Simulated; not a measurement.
Gas-phase electronic energies from the program, PBE0-D4/def2-TZVP geometries. CCSD(T)/CBS is the MP2 limit (def2-TZVPP, def2-QZVPP) plus CCSD(T) − MP2 in def2-TZVPP, frozen cores. Functionals use def2-TZVPP. B3LYP here is the variant with VWN-RPA as its local correlation; programs differ in this. For Se outer-core shells are correlated without core-valence functions, which leaves a few kJ/mol of doubt a bond. Scalar relativity is left out up to krypton. Each species was taken in one conformer, which may not be the lowest.

Reaction (ligand exchange at the Si–Se bond): `C#C[Se][SiH3]` + `[CH3][Al]([OH])[SiH3]` → `[CH3][Al]([SiH3])[O][SiH3]` + `C#C[SeH]`

`C#C[Se][SiH3]`:

Cartesian coordinates in Å:
```
C -0.571 -0.634 2.252
C 0.223 -0.113 1.513
Se 1.452 0.684 0.423
Si 0.215 0.333 -1.476
H -1.273 -1.094 2.908
H 0.015 -1.119 -1.686
H -1.090 1.025 -1.362
H 1.029 0.918 -2.571
```

`[CH3][Al]([OH])[SiH3]`:

```xyz
11

C    -0.014    1.480    1.387
Al    0.500    0.297   -0.066
O     1.998    0.599   -0.816
Si   -0.869   -1.582   -0.873
H     0.752    2.234    1.582
H    -0.184    0.919    2.312
H    -0.952    1.998    1.161
H     2.332    0.069   -1.538
H    -1.163   -2.557    0.218
H    -2.189   -1.115   -1.393
H    -0.211   -2.343   -1.975
```

`[CH3][Al]([SiH3])[O][SiH3]`:

```xyz
14

C    -1.885   -0.781    1.469
Al   -0.468   -0.002    0.392
Si    0.071    2.389    0.251
O     0.501   -1.026   -0.544
Si    1.655   -1.520   -1.574
H    -2.012   -1.849    1.273
H    -2.842   -0.282    1.286
H    -1.671   -0.658    2.536
H     1.526    2.634    0.466
H    -0.265    2.930   -1.099
H    -0.674    3.208    1.250
H     2.390   -0.359   -2.148
H     1.043   -2.291   -2.690
H     2.628   -2.394   -0.866
```

`C#C[SeH]`:

Cartesian coordinates in Å:
```
C -1.157 0.035 -0.604
C -0.018 -0.079 -0.233
Se 1.740 -0.307 0.194
H -2.167 0.141 -0.921
H 1.602 0.210 1.564
```

```json
{"species": "`C#C[Se][SiH3]`", "B3LYP energy (Eh)": "-2769.69947"}
{"species": "`[CH3][Al]([OH])[SiH3]`", "B3LYP energy (Eh)": "-649.64368"}
{"species": "`[CH3][Al]([SiH3])[O][SiH3]`", "B3LYP energy (Eh)": "-940.41080"}
{"species": "`C#C[SeH]`", "B3LYP energy (Eh)": "-2478.95108"}
```

(1) Work out ΔE.

Largest T1 diagnostic among the species: 0.013.

Results:

(1) ΔE = (-940.41080) + (-2478.95108) − (-2769.69947) − (-649.64368) = -0.01873 Eh = -0.51 eV. CCSD(T)/CBS gives -0.44 eV.

From BLYP to BHLYP (50 % exact exchange), in def2-TZVPP and without D4, ΔE moves by −0.12 eV. Leaving LDA and LC-ωPBE aside and taking each functional with its dispersion term where it has one, the values, not all of them listed here, spread over 0.28 eV, from BHLYP-D4 to revPBE-D4. In def2-TZVPP, CCSD(T) changes the Hartree–Fock value by +0.21 eV (the triples alone add +0.04 eV) and MP2 changes it by +0.26 eV.

Wall-clock times of runs on species here (5 to 14 atoms): revPBE-D4/def2-TZVPP single point (4 runs), 1.1 to 2.3 s each; PBE-D4/def2-TZVPP single point (4 runs), 1.5 to 3.8 s each; BHLYP-D4/def2-TZVPP single point (4 runs), 1.6 to 3.7 s each; MP2/def2-QZVPP single point (4 runs), 8 to 36 s each; PBE0-D4/def2-TZVP relaxation (4 runs), 9 s to 3.7 min each; CCSD(T)/def2-TZVPP single point (4 runs), 15 s to 8.2 min each. They ran on 2 to 4 threads of various AMD EPYC, Arm Neoverse and Intel Xeon processors (where recorded). Some hosts were shared with other jobs. The program was a development build.
